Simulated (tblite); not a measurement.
Compound: C3H10O2S2Si2.
Atom-mapped SMILES: `[OH:1][Si@@:2]1([O:3][SiH3:4])[CH2:5][S:6][CH2:7][CH2:8][S:9]1` (hydrogens: H10 on O1; H11, H12, H13 on Si4; H14, H15 on C5; H16, H17 on C7; H18, H19 on C8)

Structure used (GFN2-xTB), in Å, numbered top down from 1:
```
atom  x, y, z in Å
O1    -0.823   -1.770   -2.447
Si2   -0.431   -0.800   -1.217
O3    -1.743   -0.259   -0.453
Si4   -2.570    0.664    0.610
C5     0.645   -1.803   -0.029
S6     1.198   -0.743    1.350
C7     2.115    0.547    0.445
C8     1.237    1.527   -0.308
S9     0.686    0.888   -1.931
H10   -1.244   -1.424   -3.229
H11   -1.799    0.732    1.850
H12   -2.702    1.984   -0.010
H13   -3.835   -0.049    0.738
H14    0.084   -2.606    0.440
H15    1.529   -2.229   -0.499
H16    2.673    1.071    1.222
H17    2.818    0.056   -0.230
H18    0.352    1.791    0.273
H19    1.800    2.432   -0.538
```

All values are computed: GFN2-xTB (tblite) harmonic vibrations without scaling, gas phase. Errors from tens to a few hundred cm⁻¹ against measured bands are possible. Modes of hydrogen on silicon can be 10 to 20 % off. One conformer, not necessarily the lowest.

Harmonic wavenumbers (cm⁻¹): 45.4, 58.1, 73.5, 95.5, 118.6, 158.1, 163.0, 200.6, 234.0, 245.1, 251.2, 269.0, 296.0, 400.7, 464.1, 582.9, 610.2, 626.4, 648.6, 676.3, 700.6, 736.1, 752.2, 781.1, 783.9, 806.9, 830.7, 868.5, 900.7, 933.4, 1043.6, 1048.5, 1083.2, 1103.4, 1159.8, 1170.1, 1250.1, 1260.8, 1420.5, 1425.3, 1439.0, 2244.2, 2270.9, 2304.9, 2968.5, 2978.4, 2985.9, 2989.4, 2993.3, 3027.8, 3656.3.

A = 951.0, B = 770.4, C = 671.5 MHz; mass 197.966 u (most abundant isotopes); point group C1, symmetry number 1.

Task: Zero-point energy?

Result: Half the sum of the wavenumbers: 28068 cm⁻¹ = 335.77 kJ/mol.

Task: Give the ideal-gas entropy at 350 K and 1 bar in the rigid-rotor, harmonic-oscillator model (classical rotation).

Result: Translation 178.14, rotation 131.11, vibration 205.40: S = 514.7 J/(mol K).

Task: And Cp and H(350 K) − H(0)?

Result: Cp = 225.84 J/(mol K), of which vibrations give 192.58 (their classical limit is 51 R = 424.0); H(350 K) − H(0) = 48.20 kJ/mol without the zero-point energy, 36.56 from vibrations.

Task: Which modes carry the vibrational entropy at 350 K?

Result: 45.4 cm⁻¹: 22.28; 58.1 cm⁻¹: 20.24; 73.5 cm⁻¹: 18.30; 95.5 cm⁻¹: 16.14; 118.6 cm⁻¹: 14.37; 158.1 cm⁻¹: 12.04 J/(mol K); the other 45 give 102.03 together.

Task: How do the functions run with temperature in this model?

Result: 
| T (K) | S (J/(mol K)) | Cp (J/(mol K)) | H − H(0) (kJ/mol) | G − H(0) (kJ/mol) | ln q(vib) |
| --- | --- | --- | --- | --- | --- |
| 100 | 322.1 | 102.2 | 6.60 | -25.61 | 2.62 |
| 200 | 409.4 | 154.5 | 19.49 | -62.39 | 6.56 |
| 300 | 481.5 | 203.9 | 37.45 | -107.01 | 10.33 |
| 500 | 604.5 | 277.7 | 86.21 | -216.03 | 17.34 |
| 800 | 750.0 | 340.0 | 179.83 | -420.18 | 26.67 |
| 1000 | 828.8 | 366.1 | 250.58 | -578.26 | 32.16 |

q(vib) and H(0) count from the zero-point level.

Task: What must be added to the electronic energy to get the Gibbs energy at 350 K and 1 bar?

Result: ZPE + [H(350 K) − H(0)] − T·S = 335.77 + 48.20 − 180.13 = 203.84 kJ/mol.

Hindered rotation and anharmonicity are outside this model. Other conformers, if any are populated, would add a mixing term that is left out. The structure is chiral; the term R ln 2 for an equal mix with its mirror image is left out.

The GFN2-xTB harmonic vibrations run behind this (19 atoms in its input) took 1.1 s on one thread of AMD EPYC 9R45. The host was shared with other jobs.
